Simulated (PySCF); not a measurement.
An unknown is described by computed data only.

Formula: C3H9NSSi2.

| Property | Result |
| --- | --- |
| Triplet | lowest triplet excitation (Tamm–Dancoff): 4.73 eV [TDA CAM-B3LYP/def2-SVPD] |
| UV, first state | lowest singlet excitation: 5.06 eV (245 nm, f = 0.014) [TDDFT CAM-B3LYP/def2-SVPD] |
| UV, strongest line | among the 8 lowest singlet transitions: S6 at 6.82 eV (182 nm, f = 0.095) [TDDFT CAM-B3LYP/def2-SVPD] |
| Rotational structure | rotational constants A, B, C: 1.339, 1.132, 1.000 GHz [GFN2-xTB] |
| 1H NMR | chemical shifts (computed TMS as zero) by class: 3.56 (3 H), 2.30 (3 H), 0.72 (3 H) ppm [GIAO PBE0/pcSseg-1] |
| Dipole | 3.20 D [CAM-B3LYP/def2-SVPD] |
| 13C NMR | chemical shifts (computed TMS as zero) by class: 125.4 (1 C), 14.8 (1 C), 0.3 (1 C) ppm [GIAO PBE0/pcSseg-1] |

The electronic properties come from PySCF, for the isolated species, density fitting. Levels stand in brackets. Geometry: GFN2-xTB, one conformer, isolated molecule. NMR classes are plain means over equivalent atoms (diastereotopic ones count apart unless rotation or inversion swaps them), as if these changed places fast.

Q: Give a SMILES that accounts for the data.

A: Numbering: `[CH3:1][S:2][Si@:3]([CH3:4])([SiH3:5])[C:6]#[N:7]`. Its formula, C3H9NSSi2, gives 2 degrees of unsaturation: 0 rings and 2 π bonds in the structure found. 3 carbons fall into 3 classes; from least to most shielded: cyano carbon [C6] (125.4 ppm), S-methyl carbon [C1] (14.8 ppm), Si-methyl carbon [C4] (0.3 ppm). Hydrogen classes from least to most shielded: 3 H on an SiH3 silicon, Si5 (3.56 ppm), 3 H on an S-methyl carbon, C1 (2.30 ppm), 3 H on an Si-methyl carbon, C4 (0.72 ppm, a mean of values up to 0.6 ppm apart in this geometry). The optimised geometry has point group C1 and is an asymmetric top. Structure: `CS[Si@](C)([SiH3])C#N`. The assignments are read from this structure; whether some other isomer fits the data as well wasn't checked. The mirror image fits equally.

Conformer computed: `[CH3:1][S:2][Si@:3]([CH3:4])([SiH3:5])[C:6]#[N:7]`: C1–S2–Si3–C4 -163°.

Wall times with 16 atoms in the input: PBE0/pcSseg-1 NMR shielding, 70 s; TDDFT CAM-B3LYP/def2-SVPD, 1.7 min. They ran on one thread of Arm Neoverse N1. This isn't a like-for-like benchmark. The hosts were shared, so the times are rough.
